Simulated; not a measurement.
Someone proposes this structure and relaxes it. [CH3Si]+ (intended: bonds C1–Si2, C1–H3, C1–H4, Si2–H5), every atom displaced at random, sigma 0.10 A.

```xyz
5

C     -0.5216     0.0563     0.0936
Si     0.8407    -0.1231    -0.1239
H     -1.4447    -0.6525     0.1321
H     -1.1266     0.9927    -0.0975
H      2.2522    -0.2735    -0.0043
```
Charge +1, spin multiplicity 1.

Where does a relaxation with PBE/def2-TZVP, restricted take it?

After 11 energy evaluations the energy has fallen by 60.5 kcal/mol and the intended bonds are there. The end point (Cs): minimum.

Final geometry:
```xyz
5

C     -0.6485     0.1030     0.1182
Si     0.9311    -0.1931    -0.5192
H     -1.3714    -0.7249     0.2025
H     -1.1335     1.0802    -0.0393
H      2.2223    -0.2653     0.2379
```

Bonds are judged by distance (1.2 times the sum of covalent radii, 1.32 for bridging hydrogen, 1.5 where pieces are held stiffly; atoms across a flat four-ring of two O, N, S or halogen bridges, and doubly bridged s-block atoms, are not joined).
